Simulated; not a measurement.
Gas-phase electronic energies from the program, PBE0-D4/def2-TZVP geometries. CCSD(T)/CBS adds triple-zeta CCSD(T) − MP2 to the extrapolated MP2 energy (def2 sets, frozen cores). This one scheme is used for every species. DFT in def2-TZVPP. B3LYP here is the variant with VWN-RPA as its local correlation; programs differ in this. Each species was taken in one conformer, which may not be the lowest.

Reaction (formal exchange of groups at the Si–C bond): `C=C[SiH]([SiH3])Cl` + CH₄ → `[SiH3][SiH2]Cl` + `C=CC`

```
             level  ΔE (kcal/mol)  difference from CCSD(T)/CBS
       LDA (SPW92)            8.8                         -2.0
         r2SCAN-D4           10.9                          0.1
          B3LYP-D4           10.9                          0.1
        r2SCAN0-D4           10.5                         -0.3
          BHLYP-D4           10.7                         -0.1
RPA@PBE/def2-TZVPP            9.8                         -1.0
   CCSD/def2-TZVPP            9.9                         -0.9
CCSD(T)/def2-TZVPP           10.5                         -0.3
      HF/CBS(def2)            8.0                         -2.8
    CCSD/CBS(def2)           10.1                         -0.7
       CCSD(T)/CBS           10.8                            0
```

Largest T1 diagnostic among the species: 0.012.

In def2-TZVPP, CCSD(T) changes the Hartree–Fock value by +2.4 kcal/mol (the triples alone add +0.6 kcal/mol) and MP2 changes it by +3.4 kcal/mol. Leaving LDA and LC-ωPBE aside and taking each functional with its dispersion term where it has one, the values, not all of them listed here, spread over 1.5 kcal/mol, from ωB97X-V to BLYP-D4. At CCSD(T), def2-SVP lies −2.4 kcal/mol from the extrapolated value and def2-TZVPP −0.3 kcal/mol.

CCSD(T)/CBS has its own doubt, a few kJ/mol and more with outer-core shells, so smaller differences from it don't rank the levels.

Wall times of runs on species here (5 to 12 atoms): CCSD(T)/def2-SVP single point (4 runs), 0.2 to 3.7 s each on 2 to 4 threads; r2SCAN-D4/def2-TZVPP single point (4 runs), 0.6 to 3.9 s each on 2 to 4 threads; LC-wPBE/def2-TZVPP single point, 2.9 s on 4 threads; PBE0-D4/def2-TZVP vibrational analysis (4 runs), 1.7 s to 2.4 min each on 2 to 4 threads. The processor was Intel Xeon Platinum 8581C (where recorded). Some hosts were shared with other jobs. The program was a development build.
